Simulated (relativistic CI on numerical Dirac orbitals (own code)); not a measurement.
Charge states of lawrencium

Method of calculation: Dirac-Coulomb-Breit CI, KLI orbitals optimised for each configuration, QED by a radiative potential, valence Slater integrals scaled by 0.9 (own radial code, finite nucleus).

Each species is treated in one configuration, given outside its closed core. Radial values are for the open shell of highest l, unscaled and averaged over j; ζ includes the Breit term. Labels give the leading LS character, summed over repeated terms.

| Ion | Configuration | Its lowest level | LS weight (%) | Next level | E (cm⁻¹) | ⟨r⟩ (bohr) | ⟨r²⟩ (bohr²) | ζ (cm⁻¹) |
| --- | --- | --- | --- | --- | --- | --- | --- | --- |
| Lr73+ | 3d10.4s2 | 1S_0 | 100 |  |  |  |  |  |
| Lr74+ | 3d10.4s | 2S_1/2 | 100 |  |  | 0.2387 | 0.06448 |  |
| Lr75+ | 3d10 | 1S_0 | 100 |  |  |  |  |  |
| Lr76+ | 3d9 | 2D_5/2 | 100 | 2D_3/2 | 2.6006e+06 | 0.1153 | 0.01543 | 1.038e+06 |
| Lr77+ | 3d8 | 3F_4 | 82 | J = 2 (mixed) | 112630 | 0.1147 | 0.01526 | 1.052e+06 |
| Lr78+ | 3d7 | 4F_9/2 | 51 | J = 3/2 (mixed) | 166430 | 0.1141 | 0.01509 | 1.065e+06 |
| Lr79+ | 3d6 | J = 4 (mixed) | 43 | J = 2 (mixed) | 109120 | 0.1135 | 0.01493 | 1.079e+06 |
| Lr80+ | 3d5 | J = 5/2 (mixed) | 29 | J = 5/2 (mixed) | 2.5738e+06 | 0.1129 | 0.01477 | 1.093e+06 |
| Lr81+ | 3d4 | 3P_0 | 62 | 5D_1 | 2.6575e+06 | 0.1123 | 0.01461 | 1.108e+06 |
| Lr82+ | 3d3 | J = 3/2 (mixed) | 44 | 4F_5/2 | 2.6952e+06 | 0.1118 | 0.01445 | 1.122e+06 |
| Lr83+ | 3d2 | 3F_2 | 69 | 3P_0 | 292050 | 0.1112 | 0.0143 | 1.136e+06 |
| Lr84+ | 3d | 2D_3/2 | 100 | 2D_5/2 | 2.8833e+06 | 0.1106 | 0.01415 | 1.151e+06 |
| Lr85+ | 3s2.3p6 | 1S_0 | 100 |  |  |  |  |  |
| Lr86+ | 3s2.3p5 | 2P°_3/2 | 100 | 2P°_1/2 | 1.4894e+07 | 0.12 | 0.01688 | 9.93e+06 |
| Lr87+ | 3s2.3p4 | 3P_2 | 67 | 1S_0 | 237900 | 0.1196 | 0.01676 | 1.001e+07 |
| Lr88+ | 3s2.3p3 | J = 3/2 (mixed) | 50 | 4S°_3/2 | 1.4945e+07 | 0.1192 | 0.01664 | 1.009e+07 |
| Lr89+ | 3s2.3p2 | 3P_0 | 67 | 3P_1 | 1.5078e+07 | 0.1187 | 0.01652 | 1.017e+07 |
| Lr90+ | 3s2.3p | 2P°_1/2 | 100 | 2P°_3/2 | 1.5369e+07 | 0.1183 | 0.0164 | 1.025e+07 |
| Lr91+ | 3s2 | 1S_0 | 100 |  |  |  |  |  |
| Lr92+ | 3s | 2S_1/2 | 100 |  |  | 0.1149 | 0.01525 |  |
| Lr93+ | 2s2.2p6 | 1S_0 | 100 |  |  |  |  |  |
| Lr94+ | 2s2.2p5 | 2P°_3/2 | 100 | 2P°_1/2 | 5.6195e+07 | 0.04419 | 0.00244 | 3.748e+07 |
| Lr95+ | 2s2.2p4 | 3P_2 | 67 | 1S_0 | 780610 | 0.04397 | 0.002415 | 3.787e+07 |
| Lr96+ | 2s2.2p3 | J = 3/2 (mixed) | 50 | 4S°_3/2 | 5.6754e+07 | 0.04376 | 0.002391 | 3.826e+07 |

Cost: 24 timed runs behind this needed 0.03 to 0.05 s of wall time each (median 0.03 s), on one thread (processor not recorded).
